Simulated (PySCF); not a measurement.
Br₂In, charge +1, singlet, geometry from GFN2-xTB (such geometries of metal compounds can be far from the true shape) (core potentials on In).

Input for PySCF:
```python
from pyscf import gto, scf, dft

mol = gto.M(
    atom='''
In    0.00000000    0.00000000    0.00000000
Br   -0.00000000   -0.00000000   -2.51169977
Br    0.00000000    0.00000000    2.51169977
''',
    basis='def2-svp',
    ecp={'In': 'def2-svp'},
    charge=1,
    verbose=4,
)

mf = dft.RKS(mol)
mf.xc = 'b3lyp'
mf.kernel()
```

Task: What does this run give for the nuclear repulsion energy, total energy, HOMO-LUMO gap, HOMO energy, Mulliken (on the basis functions themselves) charges in atom order?

Result: 
```
Quantity                                                                                   Value
------------------------------------------------------------------  ----------------------------
nuclear repulsion energy                                                             438.7513 Eh
total energy                                                                     -5337.732854 Ha
HOMO-LUMO gap                                                                            3.58 eV
HOMO energy                                                                            -13.67 eV
Mulliken (on the basis functions themselves) charges in atom order  In1 0.86, Br2 0.07, Br3 0.07
```
